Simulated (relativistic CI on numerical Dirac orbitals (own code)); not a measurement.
Calculated levels, Cm XCVI

Calculated at this level of theory: Dirac equation for one electron, model QED (radiative potential, 1s self-energy scaled to tabulated hydrogen-like ionisation energies) (own radial code, finite nucleus).

Configurations in the expansion: 1s, 2s, 2p, 3s, 3p, 3d, 4s, 4p, 4d, 4f, 5s, 5p, 5d, 5f, 5g, 6s, 6p, 6d. Levels of other configurations are missing.

The lowest level is 1s 2S_1/2, with 100 % of that term; Hund's rules for 1s give 2S with J = 1/2, in agreement.

| No. | Configuration | Term | J | E (10³ cm⁻¹) | % | Landé g | Lifetime (s) |
| --- | --- | --- | --- | --- | --- | --- | --- |
| 1 | 1s | 2S | 1/2 | 0 | 100 | 1.623 |  |
| 2 | 2p | 2P° | 1/2 | 869189 | 100 | 0.567 | 1.78e-17 |
| 3 | 2s | 2S | 1/2 | 869973 | 100 | 1.903 |  |
| 4 | 2p | 2P° | 3/2 | 914502 | 100 | 1.267 | 2.16e-17 |
| 5 | 3p | 2P° | 1/2 | 1044711 | 100 | 0.624 | 6.65e-17 |
| 6 | 3s | 2S | 1/2 | 1044943 | 100 | 1.960 | 6.97e-16 |
| 7 | 3d | 2D | 3/2 | 1058202 | 100 | 0.769 | 1.44e-16 |
| 8 | 3p | 2P° | 3/2 | 1058233 | 100 | 1.304 | 6.77e-17 |
| 9 | 3d | 2D | 5/2 | 1061558 | 100 | 1.172 | 1.74e-16 |
| 10 | 4p | 2P° | 1/2 | 1104085 | 100 | 0.643 | 1.63e-16 |
| 11 | 4s | 2S | 1/2 | 1104180 | 100 | 1.979 | 1.11e-15 |
| 12 | 4d | 2D | 3/2 | 1109696 | 100 | 0.783 | 3.24e-16 |
| 13 | 4p | 2P° | 3/2 | 1109708 | 100 | 1.317 | 1.56e-16 |
| 14 | 4f | 2F° | 5/2 | 1111122 | 100 | 0.841 | 7.75e-16 |
| 15 | 4d | 2D | 5/2 | 1111127 | 100 | 1.184 | 3.96e-16 |
| 16 | 4f | 2F° | 7/2 | 1111796 | 100 | 1.127 | 8.25e-16 |
| 17 | 5p | 2P° | 1/2 | 1130729 | 100 | 0.651 | 3.25e-16 |
| 18 | 5s | 2S | 1/2 | 1130777 | 100 | 1.988 | 1.85e-15 |
| 19 | 5d | 2D | 3/2 | 1133562 | 100 | 0.789 | 6.14e-16 |
| 20 | 5p | 2P° | 3/2 | 1133568 | 100 | 1.323 | 3.00e-16 |
| 21 | 5f | 2F° | 5/2 | 1134293 | 100 | 0.847 | 1.47e-15 |
| 22 | 5d | 2D | 5/2 | 1134295 | 100 | 1.190 | 7.53e-16 |
| 23 | 5g | 2G | 7/2 | 1134639 | 100 | 0.879 | 2.63e-15 |
| 24 | 5f | 2F° | 7/2 | 1134640 | 100 | 1.133 | 1.57e-15 |
| 25 | 5g | 2G | 9/2 | 1134843 | 100 | 1.101 | 2.70e-15 |
| 26 | 6p | 2P° | 1/2 | 1144868 | 100 | 0.656 | 5.68e-16 |
| 27 | 6s | 2S | 1/2 | 1144895 | 100 | 1.992 | 2.93e-15 |
| 28 | 6d | 2D | 3/2 | 1146488 | 100 | 0.792 | 1.04e-15 |
| 29 | 6p | 2P° | 3/2 | 1146492 | 100 | 1.327 | 5.14e-16 |
| 30 | 6d | 2D | 5/2 | 1146912 | 100 | 1.193 | 1.28e-15 |

Energies count from the lowest computed level; ° marks odd parity; lifetimes are radiative, by E1, M1, E2, M2 decay to levels of this space only; some are left blank where a channel outside the calculation adds to the decay or the decay crosses a small, uncertain gap.

Cost: a run of the calculation behind this took 0.86 s of wall time on one thread (processor not recorded).
